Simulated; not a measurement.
A nudged elastic band was laid between two geometries of BH$_{9}$N$_{2}$Si$_{2}$ (14 atoms, charge 0, multiplicity 1).

Level of theory: RKS B3LYP-D4/def2-SVP.

```
movable images  : 5
climbing image  : yes
spring          : 5.0 eV/Å²
optimiser       : quadratic models (default)
start path      : through a guess of the saddle point
force threshold : 0.03 eV/Å
iteration limit : 43
end points      : relaxed
```

First end point:

```xyz
14
Properties=species:S:1:pos:R:3
N -1.538 0.843 -0.671
B -0.822 -0.375 -0.756
N -0.892 -1.215 -1.891
Si 0.388 -0.887 0.800
Si 1.645 1.005 1.411
H -2.158 1.185 -1.398
H -1.498 1.455 0.133
H -1.457 -1.013 -2.709
H -0.372 -2.078 -1.968
H 1.328 -2.004 0.454
H -0.374 -1.324 2.015
H 2.488 1.466 0.265
H 0.711 2.126 1.755
H 2.538 0.785 2.589
```

Last end point:

```xyz
14
Properties=species:S:1:pos:R:3
N -1.554 0.833 -0.363
B -0.950 -0.427 -0.474
N -0.566 -1.107 -1.635
Si 0.392 -1.194 1.715
Si 1.449 0.880 1.122
H -1.720 1.448 -1.151
H -1.794 1.244 0.530
H -0.646 -0.716 -2.567
H -0.060 -1.981 -1.596
H 1.167 -1.985 0.659
H -0.954 -1.102 0.609
H 1.763 1.156 -0.317
H 0.696 2.064 1.647
H 2.763 0.857 1.851
```

Question: Which bonds break or form, and what moves?

Answer: Bonds broken: B2–Si4. Bonds formed: B2–H11.

Question: What energy profile does the band end with?

Answer: The forces met the threshold. The highest image is number 4 of 0 to 6, 1.87 eV above the first end and 0.37 eV above the last; the last end lies 1.49 eV above the first. A vibrational analysis at the climbing image gives one clearly imaginary mode, 688i cm⁻¹: a first-order saddle point. The orbitals stay closed-shell, which can raise the energy where a bond breaks towards radicals; this wasn't checked here.

```tsv
image	path coordinate (Å)	energy (eV)	B2–Si4 (Å)	B2–H11 (Å)
0	0.00	0.00	2.04	2.96
1	0.71	0.01	2.03	2.97
2	1.42	0.14	2.01	2.82
3	2.13	0.91	2.00	2.32
4	2.84	1.87	2.27	1.70
5	3.38	1.55	2.56	1.31
6	3.93	1.49	2.68	1.28
```

Question: What is the geometry of the highest image?

Answer: 
```xyz
14
Properties=species:S:1:pos:R:3:forces:R:3
N -1.387 0.852 -0.392 0.00 0.00 -0.01
B -0.664 -0.360 -0.466 0.00 0.00 0.00
N -0.542 -1.122 -1.643 0.00 -0.01 0.00
Si 0.390 -1.147 1.382 0.00 0.00 0.00
Si 1.446 0.928 1.150 0.00 0.00 0.00
H -1.762 1.323 -1.208 0.00 0.00 0.00
H -1.554 1.352 0.471 0.00 0.00 0.00
H -0.995 -0.866 -2.514 0.00 0.00 0.00
H 0.050 -1.937 -1.712 0.00 0.00 0.00
H 0.999 -2.177 0.479 0.00 0.00 0.00
H -1.083 -1.105 1.001 0.00 0.00 0.00
H 1.862 1.347 -0.222 0.00 0.00 0.00
H 0.540 1.972 1.717 0.00 0.00 0.00
H 2.688 0.910 1.986 0.00 0.00 0.00
```

Question: What are the harmonic wavenumbers there?

Answer: 688i, 57, 140, 193, 230, 271, 339, 363, 385, 411, 420, 446, 460, 572, 584, 605, 684, 851, 891, 929, 936, 966, 982, 1143, 1415, 1579, 1596, 2078, 2155, 2189, 2195, 2205, 3573, 3586, 3692, 3707 cm⁻¹.

The run took 14 min on 2 threads of Intel(R) Xeon(R) Platinum 8259CL CPU @ 2.50GHz (Skylake/Cascade Lake) (shared host), peak memory 0.34 GiB.
